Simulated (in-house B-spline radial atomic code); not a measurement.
Successive ionisation energies of californium; each step leads to the configuration of the next row (after the last: [Kr] 4d10 4f14 5s2). Dirac energy differences include first-order Breit, QED and recoil terms. NIST's values go from ground level to ground level; the uncertainty of those that are theory runs from under 0.1 % in few-electron ions to several per cent in heavy many-electron ones. Computed with an all-electron radial atomic-structure program (B-spline basis): Dirac-Hartree-Fock, average of the configuration, finite nuclei.

| ion | configuration | ionisation energy (eV) | tabulated value (eV) | tabulated kind | computed minus tabulated (eV) | highest orbital | largest mean radius (bohr) |
| --- | --- | --- | --- | --- | --- | --- | --- |
| Cf27+ | [Xe] 4f14 5d3 | 768.3 | 778 | tabulated theory | -9.7 | 5d5/2 | 0.6828 |
| Cf28+ | [Xe] 4f14 5d2 | ? | ? | tabulated theory | ? | ? | ? |
| Cf29+ | [Xe] 4f14 5d1 | 836.6 | 847 | tabulated theory | -10.4 | 5d5/2 | 0.67185 |
| Cf30+ | [Xe] 4f14 | 1037.9 | 1010 | tabulated theory | 27.9 | 5p3/2 | 0.62621 |
| Cf31+ | [Kr] 4d10 4f14 5s2 5p5 | 1075.2 | 1050 | tabulated theory | 25.2 | 5p3/2 | 0.62186 |
| Cf32+ | [Kr] 4d10 4f14 5s2 5p4 | 1112.9 | 1090 | tabulated theory | 22.9 | 5p3/2 | 0.61801 |
| Cf33+ | [Kr] 4d10 4f14 5s2 5p3 | 1150.8 | 1120 | tabulated theory | 30.8 | 5p3/2 | 0.61424 |
| Cf34+ | [Kr] 4d10 4f14 5s2 5p2 | ? | ? | tabulated theory | ? | ? | ? |
| Cf35+ | [Kr] 4d10 4f14 5s2 5p1 | 1227.7 | 1300 | tabulated theory | -72.3 | 5p3/2 | 0.60689 |

Fill in the row of Cf28+.

ionisation energy (eV): 802.3; tabulated value (eV): 814; computed minus tabulated (eV): -11.7; highest orbital: 5d5/2; largest mean radius (bohr): 0.67726.

Fill in the row of Cf34+.

ionisation energy (eV): 1189.1; tabulated value (eV): 1250; computed minus tabulated (eV): -60.9; highest orbital: 5p3/2; largest mean radius (bohr): 0.61053.

Where a p, d or f electron is removed, the computed value is a mean over both j, so it misses the tabulated one by a part of the spin-orbit splitting; averaging over terms and missing correlation add to the gap, relatively most at low charge.

Run times: 10 timed runs behind this took 0.89 to 1.4 s of wall time each (median 1 s), on one thread (processor not recorded).
